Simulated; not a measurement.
Computed with an electronic-structure code on PBE0-D4/def2-TZVP structures; ΔE is electronic, products minus reactants. CCSD(T)/CBS adds triple-zeta CCSD(T) − MP2 to the extrapolated MP2 energy (def2 sets, frozen cores). This one scheme is used for every species. DFT in def2-TZVPP. For Se outer-core shells are correlated without core-valence functions, which leaves a few kJ/mol of doubt a bond. Scalar relativity is left out up to krypton. One conformer a species, not always the lowest.

Consider the formal exchange of groups at a C–C bond: `C=CC(N)[SeH]` + `[SiH3]Cl` → `C=C[SiH2]Cl` + `NC[SeH]`.

```
 level  ΔE (eV)
PBE-D4    -0.20
  PBE0    -0.24
```

Task: What does CCSD(T)/CBS give? (An estimate is asked.)

Result: The calculation gave: -0.21 eV. The listed levels differ from it by 0.01, -0.03 eV.

Largest T1 diagnostic among the species: 0.010.

The D4 term adds +0.04 eV with B3LYP and +0.02 eV with PBE0; it sums over pairs of atoms, weighted by their polarisabilities, and B3LYP, whose exchange is more repulsive, gets the larger term. In def2-TZVPP, CCSD(T) changes the Hartree–Fock value by +0.09 eV (the triples alone add +0.02 eV) and MP2 changes it by +0.11 eV.

B3LYP here is the variant with VWN-RPA as its local correlation; programs differ in this.

CCSD(T)/CBS has its own doubt, a few kJ/mol and more with outer-core shells, so smaller differences from it don't rank the levels.

Wall times of runs on species here (5 to 12 atoms): PBE-D4/def2-TZVPP single point (4 runs), 1.1 to 3.6 s each on 2 to 4 threads; PBE0-D4/def2-TZVP vibrational analysis (3 runs), 13 s to 2.8 min each on 2 threads. They ran on AMD EPYC 9B45 or Arm Neoverse V1 (where recorded). Some hosts were shared with other jobs. The program was a development build.
